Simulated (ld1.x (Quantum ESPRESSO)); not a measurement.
**Scattering properties, RRKJ potential for astatine (At)**

```
Element                 : astatine (At)
Generator               : ld1.x (Quantum ESPRESSO) 7.5
Type                    : norm-conserving RRKJ (Kleinman–Bylander form)
Functional              : LDA (PZ)
Relativity              : scalar-relativistic
Frozen core             : [Xe]
Valence charge          : 31
Reference configuration : 4f14 5d10 6s2 6p5
Partial waves           : 6p (bound): rc 1.60 bohr; 5d (bound): rc 1.50 bohr; 4f (bound): rc 0.80 bohr; 6s (bound): rc 1.40 bohr
Local potential         : the s channel
Core correction         : none
```

The phase is arctan(r·u′/u) with u = r·R(r), unwrapped; energies in Ry, scanned from -16 to 5 Ry. A pole is an energy at which the radial function vanishes at the test radius. The pseudo phase is shifted by a multiple of π to meet the all-electron one at the reference energy, and phase errors are pseudo minus all-electron; the curves can meet again beyond the range given. Levels narrower than the energy grid can be missing from the lists of poles.

| channel | radius (bohr) | reference energy (Ry) | poles, all-electron | poles, pseudo | unbroken range about the reference energy with phases within 0.05 rad | phase error 1 Ry above the reference energy (rad) |
| --- | --- | --- | --- | --- | --- | --- |
| s | 1.76 | -1.45 | -13.64, 4.90 | 1.28 | -13.1 to -0.2 | -0.035 |
| p | 1.76 | -0.50 | -8.32 | none | -6.6 to 1.0 | -0.018 |
| d | 1.76 | -2.92 | -1.95 | -1.92 | below 1.8 | +0.005 |
| f | 1.76 | -14.32 | -14.32 | -14.32 | below -2.2 | +0.001 |

Note: ghost state, extra bound levels that the all-electron valence spectrum of the same l lacks: p at -1803.6 eV. A true bound ghost makes a file unfit for plane-wave use.

Phases in the s channel:

| E (Ry) | all-electron | pseudo |
| --- | --- | --- |
| -16.00 | 1.399 | -1.733 |
| -15.52 | 1.392 | -1.736 |
| -15.04 | 1.383 | -1.740 |
| -14.56 | 1.364 | -1.743 |
| -14.08 | 1.293 | -1.747 |
| -13.60 | -1.606 | -1.752 |
| -13.12 | -1.708 | -1.756 |
| -12.64 | -1.730 | -1.761 |
| -12.16 | -1.743 | -1.766 |
| -11.68 | -1.752 | -1.772 |
| -11.20 | -1.760 | -1.778 |
| -10.72 | -1.768 | -1.784 |
| -10.24 | -1.776 | -1.792 |
| -9.76 | -1.785 | -1.800 |
| -9.28 | -1.794 | -1.809 |
| -8.80 | -1.804 | -1.819 |
| -8.32 | -1.815 | -1.830 |
| -7.84 | -1.828 | -1.843 |
| -7.36 | -1.842 | -1.857 |
| -6.88 | -1.858 | -1.874 |
| -6.40 | -1.877 | -1.894 |
| -5.92 | -1.900 | -1.917 |
| -5.44 | -1.928 | -1.946 |
| -4.96 | -1.962 | -1.981 |
| -4.48 | -2.006 | -2.026 |
| -4.00 | -2.064 | -2.085 |
| -3.52 | -2.143 | -2.165 |
| -3.04 | -2.259 | -2.280 |
| -2.56 | -2.434 | -2.453 |
| -2.08 | -2.712 | -2.722 |
| -1.60 | -3.121 | -3.122 |
| -1.12 | -3.579 | -3.584 |
| -0.64 | -3.937 | -3.962 |
| -0.16 | -4.169 | -4.219 |
| 0.32 | -4.317 | -4.398 |
| 0.80 | -4.417 | -4.545 |
| 1.28 | -4.487 | -4.711 |
| 1.76 | -4.540 | -5.080 |
| 2.24 | -4.581 | -6.729 |
| 2.72 | -4.614 | -7.395 |
| 3.20 | -4.641 | -7.559 |
| 3.68 | -4.665 | -7.638 |
| 4.16 | -4.685 | -7.687 |
| 4.64 | -4.703 | -7.723 |

Cost: the run behind this took 4.1 s (wall time) on one thread (processor not recorded).
